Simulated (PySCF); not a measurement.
Calculated NMR data

A single conformation, isolated molecule, non-relativistic Hamiltonian, equivalent nuclei averaged. GIAO PBE0/pcSseg-1 shieldings; geometry from GFN2-xTB; PySCF.

δ = σ(ref) − σ, references computed at the same level: TMS for 1H, 13C. Where no couplings were computed, multiplicities follow the n + 1 count of equivalent neighbours, and m marks all less simple cases (inequivalent or close neighbours, rings, F or P nearby). Shifts are as computed. Against solution values, carbons near 30 ppm lie about +3 ppm off and those near 130 ppm about +5 ppm. Of 1211 compounds with measured shifts, 218 miss one by over three times the rms of a fit or turn the order of signals round; such compounds aren't used in these exercises.

Compound 1 (C9H6O). 1H NMR (500 MHz, computed): δ 8.69 (d, 2H), 7.90 (m, 1H), 7.82 (m, 2H), 2.93 (s, 1H). 13C{1H} NMR (computed): δ 180.7 (C), 141.7 (C), 140.4 (CH), 136.8 (CH), 133.9 (CH), 89.6 (CH), 84.4 (C). Structure: `C#CC(=O)c1ccccc1`.

Compound 2 (C5H9ClSi). 1H NMR (500 MHz, computed): δ 6.03 (m, 1H), 5.98 (m, 1H), 5.31 (m, 1H), 2.57 (m, 1H), 2.33 (m, 1H), 1.90 (m, 1H), 1.68 (m, 1H), 1.23 (m, 1H), 1.13 (m, 1H). 13C{1H} NMR (computed): δ 137.0, 133.2, 27.0, 19.6, 15.4. Structure: `Cl[Si@@H]1CC=CCC1`.

Cost: of two timed runs behind this (PBE0/pcSseg-1 NMR shielding; inputs of 16 atoms), the shorter needed 28 s of wall time and the longer 48 s, on one thread of Arm Neoverse V1 (where recorded). Some hosts were shared, so the times are rough.
